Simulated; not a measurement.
Results of a calculation; reference values are marked as such.
All-electron atom: the actinium ion Ac2+ in [Xe] 4f14 5d10 6s1 6p6 7s1 7p1 (not the ground configuration).

Level of theory: scalar-relativistic Kohn-Sham, PBE, spin-polarised, spherical densities, finite nucleus; open shells are filled with parallel spins first (spin-orbit coupling, left out, can overturn this in heavy ions); Fermi nuclear charge, rms radius 5.6697 fm (a radial shooting solver on a logarithmic mesh with Libxc functionals).

Energy parts (hartree):
| part | energy |
|---|---|
| total | -25689.1776 |
| kinetic | 29787.8227 |
| electron-nucleus | -64598.9698 |
| Hartree | 9565.8678 |
| exchange-correlation | -443.8983 |

Orbitals (lengths in bohr, moments of r in powers of bohr):
orbital  occ.  eigenvalue (hartree)       <r^4>   <1/r>      <r>      <r^2>
1s up       1             -3932.605   2.334e-07   115.7  0.01433  0.0002873
1s down     1             -3932.602   2.334e-07   115.7  0.01433  0.0002873
2s up       1             -726.7391  0.00003248   27.25  0.06021   0.004311
2s down     1             -726.7375  0.00003248   27.25  0.06021   0.004311
2p up       3             -610.7970  0.00002864   23.16  0.05562   0.003791
2p down     3             -610.7953  0.00002864   23.16  0.05562   0.003791
3s up       1             -181.8422    0.001149   10.07   0.1553    0.02761
3s down     1             -181.8404    0.001149   10.07   0.1553    0.02761
3p up       3             -149.3522    0.001339   8.909   0.1588    0.02926
3p down     3             -149.3504    0.001339   8.909   0.1588    0.02926
3d up       5             -119.6237    0.001031   8.297   0.1442    0.02431
3d down     5             -119.6220    0.001031   8.297   0.1442    0.02431
4s up       1             -45.78473     0.02373   4.380   0.3378     0.1287
4s down     1             -45.78186     0.02372   4.380   0.3378     0.1287
4p up       3             -35.15152     0.03251   3.884   0.3625     0.1492
4p down     3             -35.14835     0.03251   3.884   0.3625     0.1491
4d up       5             -23.93002     0.04155   3.507   0.3773     0.1639
4d down     5             -23.92644     0.04154   3.507   0.3773     0.1639
4f up       7             -11.85780     0.05180   3.154   0.3787     0.1687
4f down     7             -11.85407     0.05177   3.154   0.3786     0.1687
5s up       1             -10.44223      0.4568   1.943   0.7141     0.5698
5s down     1             -10.43560      0.4559   1.943   0.7140     0.5695
5p up       3              -7.23142      0.7553   1.680   0.8041     0.7256
5p down     3              -7.22337      0.7514   1.681   0.8034     0.7241
5d up       5              -3.73458       1.653   1.375   0.9579      1.042
5d down     5              -3.71957       1.634   1.379   0.9554      1.037
6s up       1              -2.23246       10.62  0.8357    1.568      2.739
6s down     0              -2.19319       10.66  0.8353    1.569      2.744
6p up       3              -1.43849       22.97  0.6838    1.886      3.978
6p down     3              -1.40178       22.92  0.6822    1.887      3.981
7s up       1              -0.64146       257.3  0.3601    3.511      13.64
7s down     0              -0.59231       239.6  0.3685    3.449      13.17
7p up       1              -0.45652       561.2  0.2958    4.262      20.13

The highest occupied level is 7p up at -12.422 eV. The configuration is held as typed, so some empty levels lie below it. The electron density at the nucleus is 5.309e+06 e/bohr^3 (large components only). The density falls to 0.001 e/bohr^3 at r = 5.12 bohr. Summed over all electrons, <r^2> = 81.93 bohr^2, which gives a Langevin (diamagnetic) susceptibility term of -64.9 x 10^-6 cm^3/mol. Spin moment in Bohr magnetons: 3.

The run behind this took 0.31 s (wall time) on one thread (processor not recorded).
